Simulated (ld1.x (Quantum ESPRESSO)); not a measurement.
**Pseudopotential generation for Ra (Z = 88): RRKJ, PBEsol, scalar-relativistic.**

ld1.x (Quantum ESPRESSO) 7.5 input, shortened:

```
&input
   title='Ra', zed=88., rel=1, dft='PBESOL', iswitch=3,
   config='[Rn] 6d0 7s2 7p0'
 /
 &inputp
   pseudotype=2, tm=.false., lloc=0,
   nlcc=.true., new_core_ps=.true.
 /
3
6P  2  1   6.00   0.00  3.60  3.60  0.0
6D  3  2   0.00   0.00  4.20  4.20  0.0
7S  1  0   2.00   0.00  4.20  4.20  0.0
 &test
   configts(1)='6p6 6d0 7s2 7p0'
 /
```

All-electron outer shells of the reference configuration (PBEsol, scalar-relativistic, ld1.x):

| shell | level (eV) | outermost node (bohr) | outermost maximum (bohr) |
| --- | --- | --- | --- |
| 5d | -69.18 | 0.46 | 0.88 |
| 6s | -35.03 | 0.86 | 1.51 |
| 6p | -16.60 | 0.98 | 1.84 |
| 7s | -3.31 | 2.00 | 4.10 |
| 6d | -1.33 | 1.22 | 3.03 |
| 7p | -0.99 | 2.56 | 5.67 |

Results:

```json
{
 "Cutoffs needed": "8 Ry and 10 Ry (the cutoffs (Ry, on a coarse ladder) from which the occupation-weighted sum of valence levels, in a spherical-Bessel basis at the reference potential, stays within 10 and 1 mRy of its value at 400 Ry)",
 "Ghost test": "no extra level below or beside the all-electron valence levels (p, d, s, f tested) (spherical-Bessel basis up to 400 Ry, 20 bohr box)",
 "Largest excitation error": "-357 meV (all-electron minus pseudo) for 6p6 6d0 7s0 7p1, out of 7 test configurations"
}
```

Generation and tests took about 2.1 s on one core of a shared server CPU.
